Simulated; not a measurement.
Calculated with an electronic-structure code (gas phase, PBE0-D4/def2-TZVP geometries, no zero-point term in ΔE). CCSD(T)/CBS is the MP2 limit (def2-TZVPP, def2-QZVPP) plus CCSD(T) − MP2 in def2-TZVPP, frozen cores. DFT in def2-TZVPP. B3LYP here is the variant with VWN-RPA as its local correlation; programs differ in this. HSE06 is defined as in plane-wave codes.

Consider the isomerisation: `C1=C[C@H]2CC[C@@H]1C2` → `C=C1CCCC1=C`.

CCSD(T)/CBS gives +21.7 kJ/mol.

(1) Another level gave -12.7 kJ/mol. Which?
A. HF/def2-TZVPP
B. HSE06/def2-TZVPP
C. r2SCAN/def2-TZVPP
D. B3LYP/def2-TZVPP

Largest T1 diagnostic among the species: 0.010.

## Answers

(1) D. B3LYP -12.7, HF/def2-TZVPP -8.6, HSE06 21.4, r2SCAN 10.2 kJ/mol.

From PBE to PBE0 (25 % exact exchange), in def2-TZVPP and without D4, ΔE moves by +13.2 kJ/mol. In def2-TZVPP, CCSD(T) changes the Hartree–Fock value by +31.0 kJ/mol (the triples alone add +1.1 kJ/mol) and MP2 changes it by +46.2 kJ/mol.

CCSD(T)/CBS has its own doubt, a few kJ/mol and more with outer-core shells, so smaller differences from it don't rank the levels.

Wall-clock times of runs on species here (17 atoms): PBE0-D4/def2-TZVPP single point (2 runs), 1.8 to 2.6 s each; PBE0-D4/def2-TZVP relaxation (2 runs), 11 to 15 s each. They ran on one NVIDIA H100 GPU, with 2 threads of AMD EPYC 7R13. The hosts and some GPUs were shared, so the times are rough. The program was a development build.
